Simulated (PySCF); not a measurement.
## Ionisation energy of Sg⁶⁷⁺ by level of theory

Sg⁶⁷⁺ [Kr] 4d3 [4d3/2^3, M_J = 3/2] → Sg⁶⁸⁺ [Kr] 4d2 [4d3/2^2, M_J = 2], as a difference of total energies. All numbers are calculated (PySCF 2.14, the two-component X2C-1e Hamiltonian, in an uncontracted even-tempered set (15 s from 13 bohr⁻², ratio 2.8; 14 p from 17 bohr⁻², ratio 2.8; 9 d from 17 bohr⁻², ratio 2.8; 3 f from 63 bohr⁻², ratio 3)). Correlated levels: [Ar] 3d10 frozen; the 86 highest virtual spinors dropped. "Screened" scales the spin-orbit matrix elements by Boettger's factors to mimic the two-electron term; Breit and QED terms are absent.

```json
{"method": "GHF (spin-free)", "ionisation energy (eV)": "4778.2"}
{"method": "GMP2 (spin-free)", "ionisation energy (eV)": "4777.9"}
{"method": "GHF (screened spin-orbit)", "ionisation energy (eV)": "4841.3"}
{"method": "GMP2 (screened spin-orbit)", "ionisation energy (eV)": "4841.7"}
```

Breit and QED terms and the two-electron picture change are absent.

The spin-free rows relax to the high-spin LS determinant and lack the spin-orbit shift.

The labels give the starting determinants; with spin-orbit coupling the two ends relaxed to ⟨J²⟩ = 3.75, ⟨L²⟩ = 7.77, ⟨S²⟩ = 2.41 and ⟨J²⟩ = 6.00, ⟨L²⟩ = 10.37, ⟨S²⟩ = 1.90.

For comparison: 4840 ± 40 eV (theoretical estimate listed by NIST; NIST Atomic Spectra Database, ionization energies).
